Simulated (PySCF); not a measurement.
# MP2, SCS-MP2 and SOS-MP2 from spin components

System: sulfur hexafluoride (F6S), singlet, at a GFN2-xTB geometry. Level: PySCF with MP2/STO-3G. Sums are taken with unrounded values, so a last digit can differ.

PySCF was given this input:
```python
from pyscf import gto, scf, mp

mol = gto.M(
    atom='''
F     0.605832   -0.461654   -1.396116
S     0.000000    0.000000    0.000000
F     1.298200   -0.541243    0.742315
F    -0.690610   -1.422403    0.170662
F    -1.298200    0.541243   -0.742315
F     0.690610    1.422403   -0.170662
F    -0.605832    0.461654    1.396116
''',
    basis='sto-3g',
    charge=0,
    spin=0,
    verbose=4,
)

mf = scf.RHF(mol)
mf.kernel()

pt = mp.MP2(mf)
pt.kernel()
print('E(MP2) = %.10f' % pt.e_tot)
```

It gave an SCF energy of -980.919454 Eh, a same-spin correlation energy of -0.017041 Eh and an opposite-spin one of -0.123244 Eh.

Problem. Work out the MP2, SCS-MP2 (6/5 and 1/3) and SOS-MP2 (1.3 and 0) correlation and total energies.

Solution. MP2: -0.123244 + (-0.017041) = -0.140286 Eh, total -981.059740 Eh, as the program printed. SCS-MP2: 1.2 × (-0.123244) + (-0.017041)/3 = -0.153574 Eh, total -981.073028 Eh. SOS-MP2: 1.3 × (-0.123244) = -0.160218 Eh, total -981.079672 Eh. Opposite spins carry 88 % of the MP2 correlation; same-spin pairs are already kept apart by exchange.
